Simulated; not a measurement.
All-electron atom: Zr II in [Kr] 5s2 4d(up 0.5, down 0.5) (fractional occupations, a model configuration).

Method: scalar-relativistic Kohn-Sham, r2SCAN, spin-polarised, spherical densities, finite nucleus; meta-GGA in the generalised Kohn-Sham scheme; Fermi nuclear charge, rms radius 4.2694 fm; computed with a radial shooting solver on a logarithmic mesh with Libxc functionals.

Energy parts (hartree):
| part | energy |
|---|---|
| total | -3598.75291 |
| kinetic | 3700.41857 |
| electron-nucleus | -8650.59131 |
| Hartree | 1465.42415 |
| exchange-correlation | -114.00433 |

Orbitals (lengths in bohr, moments of r in powers of bohr):
| orbital | occ. | eigenvalue (hartree) | <r^4> | <r> |
|---|---|---|---|---|
| 1s | 2 | -656.9410 | 8.892e-06 | 0.03707 |
| 2s | 2 | -91.77874 | 0.001673 | 0.1625 |
| 2p | 6 | -81.79616 | 0.001204 | 0.1417 |
| 3s | 2 | -15.54937 | 0.08960 | 0.4573 |
| 3p | 6 | -12.26291 | 0.1013 | 0.4614 |
| 3d | 10 | -6.88821 | 0.1217 | 0.4525 |
| 4s | 2 | -2.42780 | 4.159 | 1.209 |
| 4p | 6 | -1.58406 | 7.033 | 1.354 |
| 4d | 1 | -0.43814 | 47.39 | 2.020 |
| 5s | 2 | -0.40920 | 229.4 | 3.331 |

The highest occupied level is 5s at -11.135 eV. Summed over all electrons, <r^2> = 50.40 bohr^2, which gives a Langevin (diamagnetic) susceptibility term of -39.9 x 10^-6 cm^3/mol. The electron density at the nucleus is 7.607e+04 e/bohr^3 (large components only). The density falls to 0.001 e/bohr^3 at r = 4.73 bohr.

Timing: the calculation behind this took 0.17 s on one thread (processor not recorded).
